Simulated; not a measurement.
The multiplicity was assumed; other spin states weren't computed. def2 core potentials replace the inner electrons of Mo.

The numbers are results of r2SCAN-D4/def2-SVP run with an electronic-structure code, not measurements. No frequencies were computed at this level.

Input:
```yaml
crystal:
  periodic: [false, false, false]
  atoms:
    - { symbol: Mo, position_ang: [1.340253, -0.000188, -0.000075] }
    - { symbol: Mo, position_ang: [-1.340213, -0.002484, 0.000033] }
    - { symbol: O, position_ang: [-0.000079, 1.2463, 0.002305] }
    - { symbol: O, position_ang: [0.000017, -1.246006, -0.002253] }
    - { symbol: O, position_ang: [2.2428, -0.000529, 1.359194] }
    - { symbol: O, position_ang: [2.242595, 0.004105, -1.359474] }
    - { symbol: O, position_ang: [-2.242669, -0.002886, 1.359372] }
    - { symbol: O, position_ang: [-2.242802, 0.001688, -1.359203] }
basis:
  gaussian: { orbitals: def2-svp }
hamiltonian:
  xc: r2scan
  dispersion: d4
relax:
  max_steps: 150
```

Output:

```
Functional definition: r2SCAN
1464 factors; their error is unknown
mean field evaluation 1: about -15957.2482 eV, gradient 1.3e2 eV
mean field evaluation 2: about -15522.1355 eV, gradient 4.5e2 eV
mean field evaluation 4: about -15981.9617 eV, gradient 5.6e1 eV
mean field evaluation 8: about -15987.8819 eV, gradient 6.4e-1 eV
mean field evaluation 16: about -15987.8329 eV, gradient 1.3e-2 eV
mean field -15987.83293006 eV, -587.5420232372 hartree, gradient 5.1e-5 eV, S^2 0.000000; 0 other end points of the search recorded, 0 dependent functions left out
reference -15987.83296349 eV, -587.5420244660 hartree; 38, 38 occupied and 108, 108 virtual orbitals, 1464 factors
relax step   1: F+E_penalty+E_count = -15987.91271340 eV  Δ(F+E_penalty+E_count) = +0.000e0 eV  max|allowed force component| = 3.036e0 eV/Å  Δτ_max = 0.0000 Å  (36 SCF iters, accepted)
these checks for a lower state are left out or cut short: starts, cluster_reference, orbital_swaps, neighbouring_geometries, increment
1464 factors; their error is unknown
mean field -15988.71140006 eV, -587.5743064145 hartree, gradient 2.2e-5 eV, S^2 0.000000; 0 other end points of the search recorded, 0 dependent functions left out
reference -15988.71143355 eV, -587.5743076449 hartree; 38, 38 occupied and 108, 108 virtual orbitals, 1464 factors
relax step   2: F+E_penalty+E_count = -15988.78772235 eV  Δ(F+E_penalty+E_count) = -8.750e-1 eV  max|allowed force component| = 1.440e0 eV/Å  Δτ_max = 0.1762 Å  (41 SCF iters, accepted)
these checks for a lower state are left out or cut short: starts, cluster_reference, orbital_swaps, neighbouring_geometries, increment
1464 factors; their error is unknown
mean field evaluation 32: about -15988.7342 eV, gradient 8.5e0 eV
mean field -15988.80658874 eV, -587.5778045339 hartree, gradient 1.5e-5 eV, S^2 0.000000; 0 other end points of the search recorded, 0 dependent functions left out
reference -15988.80662245 eV, -587.5778057725 hartree; 38, 38 occupied and 108, 108 virtual orbitals, 1464 factors
relax step   3: F+E_penalty+E_count = -15988.88291212 eV  Δ(F+E_penalty+E_count) = -9.519e-2 eV  max|allowed force component| = 3.250e-1 eV/Å  Δτ_max = 0.0656 Å  (34 SCF iters, accepted)
these checks for a lower state are left out or cut short: starts, cluster_reference, orbital_swaps, neighbouring_geometries, increment
1464 factors; their error is unknown
mean field -15988.80986235 eV, -587.5779248369 hartree, gradient 1.2e-5 eV, S^2 0.000000; 0 other end points of the search recorded, 0 dependent functions left out
reference -15988.80989606 eV, -587.5779260756 hartree; 38, 38 occupied and 108, 108 virtual orbitals, 1464 factors
relax step   4: F+E_penalty+E_count = -15988.88611074 eV  Δ(F+E_penalty+E_count) = -3.199e-3 eV  max|allowed force component| = 1.913e-1 eV/Å  Δτ_max = 0.0182 Å  (35 SCF iters, accepted)
these checks for a lower state are left out or cut short: starts, cluster_reference, orbital_swaps, neighbouring_geometries, increment
1464 factors; their error is unknown
mean field -15988.81198335 eV, -587.5780027820 hartree, gradient 1.4e-5 eV, S^2 0.000000; 0 other end points of the search recorded, 0 dependent functions left out
reference -15988.81201703 eV, -587.5780040197 hartree; 38, 38 occupied and 108, 108 virtual orbitals, 1464 factors
relax step   5: F+E_penalty+E_count = -15988.88825675 eV  Δ(F+E_penalty+E_count) = -2.146e-3 eV  max|allowed force component| = 2.411e-2 eV/Å  Δτ_max = 0.0078 Å  (36 SCF iters, accepted)
these checks for a lower state are left out or cut short: starts, cluster_reference, orbital_swaps, neighbouring_geometries, increment
1464 factors; their error is unknown
mean field -15988.81200233 eV, -587.5780034797 hartree, gradient 2.2e-5 eV, S^2 0.000000; 0 other end points of the search recorded, 0 dependent functions left out
reference -15988.81203601 eV, -587.5780047173 hartree; 38, 38 occupied and 108, 108 virtual orbitals, 1464 factors
relax step   6: F+E_penalty+E_count = -15988.88828638 eV  Δ(F+E_penalty+E_count) = -2.963e-5 eV  max|allowed force component| = 7.813e-4 eV/Å  Δτ_max = 0.0010 Å  (27 SCF iters, accepted)
1464 factors; their error is unknown
mean field evaluation 64: about -15982.0445 eV, gradient 5.7e1 eV
mean field -15988.81200233 eV, -587.5780034797 hartree, gradient 2.1e-5 eV, S^2 0.000000; 1 other end points of the search recorded, 0 dependent functions left out
reference -15988.81203601 eV, -587.5780047173 hartree; 38, 38 occupied and 108, 108 virtual orbitals, 1464 factors
Total energy: -15988.88832006 eV, -587.5808081043 hartree
Atom 0 at     1.437030     0.000731    -0.000086 Å, force     0.000716    -0.000162    -0.000005 eV/Å
Atom 1 at    -1.437054    -0.000736     0.000060 Å, force    -0.000781     0.000169     0.000005 eV/Å
Atom 2 at    -0.000607     1.263563     0.002178 Å, force    -0.000532     0.000048    -0.000002 eV/Å
Atom 3 at     0.000581    -1.263570    -0.002203 Å, force     0.000577    -0.000025     0.000001 eV/Å
Atom 4 at     2.407378    -0.001085     1.376061 Å, force    -0.000428    -0.000104    -0.000368 eV/Å
Atom 5 at     2.407233     0.003685    -1.376333 Å, force    -0.000425    -0.000104     0.000369 eV/Å
Atom 6 at    -2.407256    -0.003679     1.376308 Å, force     0.000435     0.000089    -0.000385 eV/Å
Atom 7 at    -2.407403     0.001092    -1.376086 Å, force     0.000440     0.000088     0.000386 eV/Å
Dipole moment:     0.000004    -0.000008    -0.000000 e Å
```

Cost: around 50 core-seconds (rough).
